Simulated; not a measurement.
Species: AsF$_{2}$, charge 0, doublet. AsF2 (SMILES F[As]F, doublet).
B3LYP-D3(BJ)/def2-TZVP minimum from the program:
```xyz
3

As    -0.1465    -0.2056     0.3218
F      1.3359    -0.3721    -0.5823
F     -0.7986     1.1258    -0.5975
```
Charge 0, spin multiplicity 2.

Atomisation energy term by term, kcal/mol (programs: the program). Radicals and triplets start from unrestricted determinants; spin-orbit coupling is neglected. Correlated methods leave the cores frozen (noble-gas shells, and filled d and f shells in the p block). No relativity. CBS(X,Y): correlation extrapolated as X^-3, Hartree-Fock from the larger set (Q,5: extrapolated as (X+1)exp(-9√X)). A bracket is a step between two methods taken in the basis named.

```json
[
 {"term": "Hartree-Fock", "basis": "CBS(cc-pVQZ,cc-pV5Z)", "kcal/mol": "116.40"},
 {"term": "CCSD correlation", "basis": "CBS(cc-pVQZ,cc-pV5Z)", "kcal/mol": "82.20"},
 {"term": "(T)", "basis": "CBS(cc-pVQZ,cc-pV5Z)", "kcal/mol": "8.18"},
 {"term": "CCSDT(Q) - CCSD(T)", "basis": "cc-pVTZ", "kcal/mol": "0.26"},
 {"term": "minus zero-point energy", "basis": "B3LYP-D3(BJ)/def2-TZVP, harmonic", "kcal/mol": "-2.32"},
 {"term": "sum: D0", "basis": "", "kcal/mol": "204.7"}
]
```

The step beyond CCSD(T) by other levels: CCSDT(Q) in cc-pVDZ 0.90 kcal/mol.
